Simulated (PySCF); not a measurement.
**From PBE0/6-31G* to PBE0/IGLO-III: the dipole moment of 9 molecules**

All runs: PySCF with density fitting, gas phase, non-relativistic, closed shells, each molecule at its own PBE0-D3(BJ)/def2-SVP geometry. Shieldings use GIAOs. All basis functions are spherical. Magnitudes of the dipole are compared, for one conformer each. Basis functions per molecule: 84–102 in 6-31G*, 234–289 in IGLO-III.

Dipole moment (D):

```json
{"molecule": "C#C[SiH2]N=C", "PBE0/6-31G*": "2.03", "PBE0/IGLO-III": "1.90"}
{"molecule": "CO[Si](N)(O)O", "PBE0/6-31G*": "1.74", "PBE0/IGLO-III": "1.56"}
{"molecule": "CC[SiH2]B(F)F", "PBE0/6-31G*": "1.33", "PBE0/IGLO-III": "1.63"}
{"molecule": "CN[Si@H](C)F", "PBE0/6-31G*": "2.01", "PBE0/IGLO-III": "?"}
{"molecule": "C[SiH2]CB(F)F", "PBE0/6-31G*": "1.45", "PBE0/IGLO-III": "1.68"}
{"molecule": "C[C@H](F)[SiH2]N", "PBE0/6-31G*": "0.97", "PBE0/IGLO-III": "1.11"}
{"molecule": "BN[Si@H](C)N", "PBE0/6-31G*": "2.73", "PBE0/IGLO-III": "2.49"}
{"molecule": "C[C@@H]([SiH3])B(F)F", "PBE0/6-31G*": "1.54", "PBE0/IGLO-III": "1.79"}
{"molecule": "FB(F)CC[SiH3]", "PBE0/6-31G*": "1.71", "PBE0/IGLO-III": "1.88"}
```

Problem. What should PBE0/IGLO-III give for `CN[Si@H](C)F`?

Solution. The basis change moves the other 8 molecules by +0.07 D on average (standard deviation 0.22), which puts `CN[Si@H](C)F` at 2.01 + 0.07 = 2.08 D. A straight line through the pairs, y = 0.689x + 0.59, gives 1.98 D. The run gave 2.06 D: the mean change misses by 0.02, the line by 0.08 D.

Problem. Which of the two rules would one have trusted beforehand?

Solution. Leaving out each listed molecule in turn and predicting it from the rest, the mean change misses by 0.215 D on average and the line by 0.152; so the fitted line, and for `CN[Si@H](C)F` it wasn't the closer one.

Problem. How even is the effect, and which conclusions about the order would change?

Solution. Among the 8 molecules with both values given it runs from -0.24 D for `BN[Si@H](C)N` to +0.30 D for `CC[SiH2]B(F)F`; `CN[Si@H](C)F` moves by +0.05 D, inside this range. The change is not of one sign for all. Of the 28 pairs among the 8, 4 change order, the widest-spaced at PBE0/6-31G* being `CC[SiH2]B(F)F` and `CO[Si](N)(O)O`, 0.41 D apart there.

Neither level serves as a reference here, and other classes of molecule may behave otherwise.

Wall time of the runs with 10 to 14 atoms in the input: PBE0/6-31G* NMR shielding (9 runs), 3.7 to 11 s each; PBE0/IGLO-III NMR shielding (9 runs), 14 to 42 s each. They ran on one thread of various AMD EPYC, Arm Neoverse and Intel Xeon processors. This isn't a like-for-like benchmark. The hosts were shared, so the times are rough.
